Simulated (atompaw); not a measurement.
**Building the PAW (atompaw) potential for Ac (PBE, scalar-relativistic).**

Input for atompaw 4.2.0.5:

```
Ac 89
GGA-PBE scalarrelativistic loggrid 2001 logderivrange -5 5 251
7 7 6 5 0 0
7 0 1
7 1 1
6 2 1
5 3 0
0 0 0
c
c
c
c
c
v
v
c
c
c
c
v
v
c
c
c
v
c
v
3
3.00 3.00 2.35 1.90
n
n
y
1.5
n
y
2.75
n
custom polynom vanderbiltortho besselshape
4 -0.5 vpsmatchnc
2.95
3.00
2.75
3.00
3.00
3.00
2.35
2.35
PWSCFOUT
UPFDX 0.0125d0 UPFXMIN -7.d0 UPFZMESH 89.d0
END
```

Command:

```bash
atompaw < Ac.input > Ac.log
```

The program printed (summary file):

```
Completed calculations for Ac (AE)

 Exchange-correlation type: GGA, Perdew-Burke-Ernzerhof

 Radial integration grid is logarithmic
 r0 =   7.7773785E-05 h =   6.9218669E-03   n =      2001 rmax =   8.0000000E+01

 Scalar relativistic calculation

 AEatom converged in  34 iterations
   nz     =  89.00
   delta  =       1.028464127887E-13

 All Electron Orbital energies:
  n  l      occupancy      energy
  1  0      2.0000000E+00 -7.8736181E+03
  2  0      2.0000000E+00 -1.4535913E+03
  3  0      2.0000000E+00 -3.6255199E+02
  4  0      2.0000000E+00 -9.0160608E+01
  5  0      2.0000000E+00 -1.9412079E+01
  6  0      2.0000000E+00 -3.0797709E+00
  7  0      1.0000000E+00 -3.4472222E-01
  2  1      6.0000000E+00 -1.2200236E+03
  3  1      6.0000000E+00 -2.9717482E+02
  4  1      6.0000000E+00 -6.8788370E+01
  5  1      6.0000000E+00 -1.2969628E+01
  6  1      6.0000000E+00 -1.5730686E+00
  7  1      1.0000000E+00 -1.3030422E-01
  3  2      1.0000000E+01 -2.3771996E+02
  4  2      1.0000000E+01 -4.6346665E+01
  5  2      1.0000000E+01 -5.9864855E+00
  6  2      1.0000000E+00 -2.3471648E-01
  4  3      1.4000000E+01 -2.2203480E+01
  5  3      0.0000000E+00 -8.6036830E-02

 Total energy
   Total                    :   -51407.54681547068321

 ---
 Completed calculations for Ac (SC)

 Exchange-correlation type: GGA, Perdew-Burke-Ernzerhof

 Radial integration grid is logarithmic
 r0 =   7.7773785E-05 h =   6.9218669E-03   n =      2001 rmax =   8.0000000E+01

 Scalar relativistic calculation

 SCatom converged in   5 iterations
   nz     =  89.00
   delta  =       1.674202886784E-14

 Valence Electron Orbital energies:
  n  l      occupancy      energy
   6  0      2.0000000E+00 -3.0797709E+00
   7  0      1.0000000E+00 -3.4472223E-01
   6  1      6.0000000E+00 -1.5730686E+00
   7  1      1.0000000E+00 -1.3030422E-01
   6  2      1.0000000E+00 -2.3471648E-01
   5  3      0.0000000E+00 -8.6036825E-02

 Total energy
   Total                    :   -51407.54681552510738
   Valence                  :     -937.23139284833690

 PAW parameters:
       lmax =            3
         rc =    3.0072825035512536
        irc =         1527
   rc_shape =    3.0072825035512536
    rc_vloc =    2.3602426183581198
    rc_core =    1.9044222057413707
   Vloc: VPS match (norm-conservation) with l= 4;e=  -5.0000E-01
   Projector type: polynomial pseudization + Vanderbilt ortho.
   Bessel compensation charge shape zeroed at rc

 Number of basis functions     8
 No.   n  nodes  l      Energy         Cp coeff         Occ
  1    6    5    0   -0.3079771E+01  0.1674736E+01  0.2000000E+01
  2    7    6    0   -0.3447222E+00  0.1450351E+02  0.1000000E+01
  3    6    4    1   -0.1573069E+01  0.6650514E+01  0.6000000E+01
  4    7    5    1   -0.1303042E+00  0.1078977E+03  0.1000000E+01
  5    6    3    2   -0.2347165E+00  0.4676792E+02  0.1000000E+01
  6  999    4    2    0.1500000E+01  0.9904106E+00  0.0000000E+00
  7    5    1    3   -0.8603682E-01  0.2015081E+01  0.0000000E+00
  8  999    2    3    0.2750000E+01 -0.1296401E+01  0.0000000E+00

 Eigenvalues of overlap operator (in the basis of projectors):
    1        1.49815689E-01
    2        6.95993320E-01
    3        9.16933820E-01
    4        3.07637730E+00
    5        3.42909119E+01
    6        9.65270023E+01
    7        4.52384676E+02
    8        7.39891418E+02

 Orbital leakage outside PAW augmentation regions
   orb  is_core?  %out_of_sphere
   1 0    T           0.00
   2 0    T           0.00
   3 0    T           0.00
   4 0    T           0.00
   5 0    T           0.00
   6 0    F           1.20
   7 0    F          82.86
   2 1    T           0.00
   3 1    T          -0.00
   4 1    T          -0.00
   5 1    T           0.00
   6 1    F           7.14
   7 1    F          95.55
   3 2    T           0.00
   4 2    T           0.00
   5 2    T           0.01
   6 2    F          54.28
   4 3    T           0.00
   5 3    F          15.78

 Summary of PAW energies
   Total valence energy     :   -937.23138976633231
   Smooth energy            :    -16.57090495109344
   One center               :   -920.66048481523887
   Smooth kinetic           :     14.23308840666031
   Vloc energy              :    -26.22418291736064
   Smooth exch-corr         :    -12.30406355740480
   One-center xc            :   -877.17984082087185
```

Note: ghost states, extra bound levels that the all-electron valence spectrum of the same l lacks: s at -73.4 eV, p at -1.68 eV. A true bound ghost makes a file unfit for plane-wave use.

The run took about 13 s on one core of a shared server CPU.
